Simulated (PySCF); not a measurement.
Ga2(mu-OMe)2(Cl)4 (C₂H₆Cl₄Ga₂O₂), SMILES C[O][Ga]([Cl])[Cl].C[O][Ga]([Cl])[Cl] (of the two monomers; the molecule is their bridged dimer), neutral, multiplicity 1.

Coordinates come from a PBE0-D3(BJ)/def2-SVP optimisation. The isomer is the one that the SMILES or the coordinates give; other isomers of the formula were not compared. One conformer was computed; it need not be the lowest.

Calculation: PySCF with IEF-PCM-PBE0/def2-SVP.

The values are the electrostatic part of the solvation free energy, E(continuum) − E(gas) at the gas-phase geometry, in a cavity of scaled van der Waals radii (PySCF's table); cavitation and dispersion terms are not included. A continuum can't describe solvent molecules that bind to the metal. In vacuum the orbital gap is 7.87 eV. The dipole moment in vacuum is 0.00 D.

| solvent | ε | ΔG(elec) (kcal/mol) | dipole (D) | gap (eV) |
|---|---|---|---|---|
| water | 78.36 | -7.6 | 0.00 | 8.02 |
| toluene | 2.37 | … | … | … |
| chloroform | 4.71 | -5.4 | 0.00 | 7.99 |

**Question.** What belongs in the gaps? (Estimate from the structure and the level; the computed values follow.)

**Answer.** 
- toluene, ΔG(elec) (kcal/mol): -3.6
- toluene, dipole (D): 0.00
- toluene, gap (eV): 7.95
